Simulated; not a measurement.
The numbers below are computed, except where a source is named.
All-electron atom: neutral bohrium in [Rn] 5f14 6d3 7s2 7d2 (not the ground configuration). Level of theory: Dirac Kohn-Sham, PBE, spin-unpolarised, spherical densities, finite nucleus; open shells are shared between the two j in proportion to 2j + 1; Fermi nuclear charge, rms radius 5.97 fm (estimated from 0.836 A^(1/3) + 0.57 fm) (a radial shooting solver on a logarithmic mesh with Libxc functionals).

Normalised radial functions P(r) = r R(r) (large component), r in bohr:

```
   r/bohr * 6p3/2, o 6d5/2, + 7p3/2 (the largest magnitude, 1.01, reaches the edge; | marks zero, & curves that meet)
 0.001114                             &
 0.001317                             &
 0.001571                             &
 0.001858                             &
 0.002216                             &
 0.002642                             &
 0.003125                             &
 0.003727                             &*
 0.004409                             &*
 0.005257                             &*
 0.006219                             &*
 0.007415                             o+*
 0.008772                             o+*
  0.01046                             o+ *
  0.01247                             o+ *
  0.01475                             o+  *
  0.01759                             |o+  *
  0.02081                             |o+  *
  0.02482                             |o+  *
  0.02936                             | &  *
  0.03501                             |+o *
  0.04141                             |+ &
  0.04938                             +*  o
  0.05888                           *+|    o
  0.06965                        *  + |    o
  0.08306                      *    + |    o
  0.09825                      *    + |   o
   0.1172                        *  + |o
   0.1386                            &+
   0.1653                         o   | +  *
   0.1955                       o     |  +     *
   0.2331                       o     |  +      *
    0.278                         o   | +   *
   0.3288                            &o
   0.3921                   *      +  |    o
   0.4638               *        +    |        o
   0.5531                *        +   |         o
   0.6543                         *  +|      o
   0.7802                             |o +    *
   0.9229                       o     |      +           *
    1.101               o             |       +                 *
    1.312          o                  |     +                    *
    1.552        o                    | +                    *
    1.851        o                +   |                *
     2.19           o        +        |          *
    2.611               &             |     *
    3.089             +     o         |  *
    3.683              +        o     |*
    4.357                +        o   *
    5.195                   +       o *
    6.195                      +     o*
    7.329                         +   &
    8.739                           + &
    10.34                            +&
    12.33                             &
    14.58                             &
    17.39                             &
    20.57                             &
    24.53                             &
```

6p3/2: eigenvalue -49.868 eV, 4 radial nodes at r = 0.0515, 0.143, 0.321, 0.698 bohr, <r> = 1.39 bohr, 90 % of the charge inside 1.99 bohr. 6d5/2: eigenvalue -13.835 eV, 3 radial nodes at r = 0.129, 0.330, 0.798 bohr, <r> = 2.00 bohr, 90 % of the charge inside 3.01 bohr. 7p3/2 (empty): eigenvalue -5.820 eV, 5 radial nodes at r = 0.0515, 0.143, 0.319, 0.682, 1.66 bohr, <r> = 3.86 bohr, 90 % of the charge inside 5.70 bohr.

The run behind this took 0.32 s (wall time) on one thread (processor not recorded).
